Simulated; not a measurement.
**Question.** Name a neutral molecule of B, C, F, Ge and H with zero-point energy (PBE0-D4/def2-TZVP) between 123 and 139 kJ/mol and ideal-gas entropy at 298 K and 1 bar (rigid rotor, harmonic PBE0-D4/def2-TZVP) between 309 and 325 J/(mol·K) (PBE0-D4/def2-TZVP geometry).

**Answer.** `F[B]1[CH2][GeH2]1` (123.2 kJ/mol, 312 J/(mol·K)); `[F][GeH]1[BH][CH2]1` (125.0 kJ/mol, 319 J/(mol·K)). Other molecules can fit too; these were computed, each in one conformer that needn't be the lowest.

Wall times of runs on species here: PBE0-D4/def2-TZVP vibrational analysis (2 runs), 1.7 to 2.3 min each. They ran on 2 threads of Arm Neoverse V2. Shared hosts; development build.
